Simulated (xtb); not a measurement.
xtb was given this input:
```
$ xtb mol.xyz --gfn 2 --uhf 1 --etemp 5000 --json

# file mol.xyz
11

O      0.00603261     1.39945068     0.10521327
C     -0.01052600     0.01737478     0.17269437
H      0.91691624     1.70866002     0.14601563
C     -1.34102772    -0.59836921    -0.06927069
C      1.24583048    -0.72781260    -0.10982389
H     -1.49928663    -0.83397408    -1.12962906
H      1.48877769    -0.74519186    -1.18250461
H     -2.11939352     0.09363073     0.24088969
H      2.09395553    -0.27939847     0.41110616
H     -1.43953471    -1.52700685     0.49162855
H      1.14464384    -1.75948281     0.21918865
```

Problem. What does this run give for the dipole moment, total energy (a free energy at this electronic temperature), partial charges in atom order?

Solution. 
```yaml
dipole_moment: 1.73 D
total energy (a free energy at this electronic temperature): -13.9830 Eh
partial_charges_in_atom_order: O1 -0.40, C2 0.06, H3 0.29, C4 -0.11, C5 -0.11, H6 0.04, H7 0.04, H8 0.06, H9 0.03, H10 0.04, H11 0.04
```
